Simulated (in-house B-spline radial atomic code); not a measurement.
**Ionising Bh V (Bh4+) with different functionals**

Computed with a B-spline radial code for spherical atoms: four-component Dirac-Coulomb Hamiltonian, Fermi nucleus of rms radius 5.97332 fm, spin-restricted, spherical fractional occupations for the functionals. The ionisation energy is the difference of two self-consistent energies, [Rn] 5f14 6d3 → [Rn] 5f14 6d2, without Breit or QED terms; ε is the level of the shell that loses the electron (mean over j). The electron is taken from both j subshells in proportion to 2j + 1, so the result is a j average, not the step between ground levels.

Hybrids are left out here: with spherical fractional occupations of an open shell their exact exchange keeps a self-interaction that integer-occupation calculations don't have.

| method | rung | ΔSCF (eV) | -ε(6d) (eV) |
| --- | --- | --- | --- |
| LDA VWN5 | LDA | 48.54 | 42.55 |
| relativistic LDA | LDA | 48.55 | 42.56 |
| LDA PW92 | LDA | 48.54 | 42.54 |
| LDA exchange-only | LDA | 47.01 | 41.05 |
| PBE | GGA | 48.11 | 42.13 |
| PBEsol | GGA | 48.17 | 42.19 |
| BLYP | GGA | 48.09 | 42.10 |
| RPBE | GGA | 47.97 | 42.00 |
| PW91 | GGA | 48.21 | 42.23 |
| BP86 | GGA | 48.24 | 42.28 |
| AM05 | GGA | 48.17 | 42.19 |
| OLYP | GGA | 48.03 | 42.04 |

(1) How do they compare with the NIST value?

## Answers

(1) NIST lists 49.0 eV ± 0.5 (semi-empirical, ground level to ground level). Errors run from -1.99 to -0.45 eV; relativistic LDA is closest (-0.45 eV), though others lie within the uncertainty of it, and part of that can be cancellation, since the calculations leave out Breit-QED terms, spin polarisation, the choice among j levels, multiplet and fine-structure energies.

Timing: 12 timed runs behind this took 2.6 to 3.1 s of wall time each (median 2.8 s), on one thread (processor not recorded).
